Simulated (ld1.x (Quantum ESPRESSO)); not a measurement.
## Transferability test, PAW potential for Pu (Z = 94)

Pu (Z = 94), PAW, made with ld1.x (Quantum ESPRESSO) 7.5 (revPBE, scalar-relativistic). Core [Xe] 4f14 5d10, reference 5f6 6s2 6p6 6d0 7s1 7p1. Waves: 6s (bound): rcut 2.10, rcutus 2.60 bohr; 7s (bound): rcut 2.10, rcutus 2.60 bohr; 6p (bound): rcut 2.30, rcutus 2.85 bohr; 7p (bound): rcut 2.30, rcutus 2.85 bohr; 6d (bound, empty): rcut 3.15, rcutus 3.40 bohr; 6d channel at 0.88 Ry: rcut 3.15, rcutus 3.40 bohr; 5f (bound): rcut 1.40, rcutus 1.75 bohr; 5f channel at 1.75 Ry: rcut 1.40, rcutus 1.75 bohr. Local part: all-electron potential smoothed inside 3.00 bohr (lloc = -2). Core correction: a·sin(br)/r model core, default radius (core density twice the valence density). Augmentation charge: GAUSS, radius 1.40 bohr.

Energies are relative to the spin-unpolarised reference configuration 5f6 6s2 6p6 6d0 7s1 7p1; without spin polarisation the order of configurations can differ from experiment. Not all tests gave a result: test run stopped at test 5 of 7 (negative rho).

```tsv
valence configuration	charge	ΔE all-electron (eV)	error AE − PS (meV)
5f6 6s2 6p6 6d0 7s2 7p0	0	-2.958	+3.5
5f6 6s2 6p6 6d0 7s0 7p0	+2	14.857	+3.1
```

Q: What are ΔE and the potential's error for 5f6 6s2 6p6 6d0.5 7s1.5 7p0?

A: ΔE = -1.691 eV all-electron; the error (AE − PS) is +6.8 meV.

Q: What are ΔE and the potential's error for 5f6 6s2 6p6 6d0 7s1 7p0?

A: ΔE = 3.272 eV all-electron; the error (AE − PS) is +3.0 meV.

Levels in the configuration 5f6 6s2 6p6 6d0 7s2 7p0:

| level | all-electron (eV) | pseudo (eV) |
| --- | --- | --- |
| 5f | -1.943 | -1.967 |
| 6s | -48.984 | -48.996 |
| 6p | -22.359 | -22.368 |
| 7s | -3.786 | -3.784 |

Cost: the run behind this took 3.4 s of wall time on one thread (processor not recorded).
